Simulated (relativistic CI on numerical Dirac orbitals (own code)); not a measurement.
What each ingredient does to the levels of Bh103+

Base calculation: Dirac-Coulomb-Breit CI, orbitals from a KLI potential per configuration, model QED (radiative potential, 1s self-energy scaled to tabulated hydrogen-like ionisation energies), unscaled Slater integrals.

Configuration list (outside the closed core 1s2): 2s2, 2s 2p, 2p2, 2p 3s, 2p 3p, 2s 3s, 2s 3p, 2s 3d, 2s 4s, 2s 4p, 2s 4d, 2s 4f, 3s2, 3s 3p, 3p2. Levels of other configurations are missing.

Variants: (1) QED terms removed; (2) only the first 3 configurations. Shifts of the energy above 2s2 1S_0, in eV, for the lowest level and the first level of each name with at least 55 % of one term (blank where a level changes its place among those of its configuration and J or its character, or is not in the variant):

| Level | Base | Δ(1) | Δ(2) |
| --- | --- | --- | --- |
| 2s2 1S_0 | 0.0 | 0.0 | 0.0 |
| 2s 2p 3P°_0 | 317.2 | +60.6 | +0.6 |
| 2s 2p 3P°_1 | 357.5 | +60.6 | +0.5 |
| 2p2 3P_0 | 882.3 | +121.4 | +1.6 |
| 2s 2p 3P°_2 | 9277.4 | +66.9 | -0.6 |
| 2s 2p 1P°_1 | 9434.1 | +67.0 | -0.3 |
| 2p2 3P_1 | 9750.8 | +129.5 | -0.2 |
| 2p2 1D_2 | 9761.7 | +129.5 | 0.0 |
| 2p2 3P_2 | 18757.9 | +136.0 | -0.4 |
| 2p2 1S_0 | 18874.2 | +136.0 | -0.3 |
| 2s 3s 3S_1 | 27741.3 | +62.4 |  |
| 2s 3s 1S_0 | 27815.1 | +63.0 |  |
| 2s 3p 3P°_1 | 27876.3 | +81.5 |  |
| 2s 3p 3P°_0 | 27884.7 | +81.1 |  |

At this charge energies of transitions that change n are usually good to better than 1 %, and those within a shell (Δn = 0) to a few per cent.

Ionisation energy from the two ground configurations alone: base 47804.8 eV; QED terms removed 47894.5 eV. The NIST ASD value (theoretical) is 47800 eV.

LS names give the leading component of a level, which can be under half, so a name can repeat, a term be missing and a line seem to break the LS rules.

Run times: 3 timed runs behind this took 0.09 to 1.1 s of wall time each, on one thread (processor not recorded).
